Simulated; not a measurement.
Results of a calculation; reference values are marked as such.
Cs2+, 53 electrons, occupied as [Kr] 4d10 5p5 4f2 (not the ground configuration).

Code: a radial shooting solver on a logarithmic mesh with Libxc functionals. Model: non-relativistic Kohn-Sham, PBE, spin-unpolarised, spherical densities, point nucleus; relativity is left out, which matters for an element this heavy.

Energy parts (hartree):
| part | energy |
|---|---|
| total | -7552.7299 |
| kinetic | 7550.1292 |
| electron-nucleus | -17874.8214 |
| Hartree | 2957.7146 |
| exchange-correlation | -185.7522 |

Orbitals (lengths in bohr, moments of r in powers of bohr; r(90%) holds 90 % of the orbital's charge):
| orbital | occ. | eigenvalue (hartree) | <r> | r(90%) | <r^4> | <1/r> |
|---|---|---|---|---|---|---|
| 1s | 2 | -1258.664 | 0.02763 | 0.0491 | 2.632e-06 | 54.47 |
| 2s | 2 | -192.7354 | 0.1187 | 0.182 | 0.0004624 | 12.53 |
| 2p | 6 | -181.6605 | 0.1010 | 0.163 | 0.0002995 | 12.55 |
| 3s | 2 | -40.44222 | 0.3131 | 0.458 | 0.01886 | 4.605 |
| 3p | 6 | -35.73083 | 0.3033 | 0.454 | 0.01788 | 4.534 |
| 3d | 10 | -26.96837 | 0.2738 | 0.428 | 0.01411 | 4.409 |
| 4s | 2 | -8.02885 | 0.7262 | 1.04 | 0.5173 | 1.905 |
| 4p | 6 | -6.33543 | 0.7543 | 1.10 | 0.6312 | 1.807 |
| 4d | 10 | -3.41137 | 0.8360 | 1.26 | 1.099 | 1.581 |
| 4f | 2 | -0.33404 | 1.914 | 3.57 | 77.61 | 0.7793 |
| 5p | 5 | -1.08141 | 2.017 | 2.93 | 31.65 | 0.6398 |

The highest occupied level is 4f at -9.090 eV. The electron density at the nucleus is 1.176e+05 e/bohr^3. The density falls to 0.001 e/bohr^3 at r = 4.10 bohr. Summed over all electrons, <r^2> = 48.27 bohr^2, which gives a Langevin (diamagnetic) susceptibility term of -38.2 x 10^-6 cm^3/mol. Virial ratio -V/T = 2.00034.

Cost: the run behind this took 0.12 s (wall time) on one thread (processor not recorded).
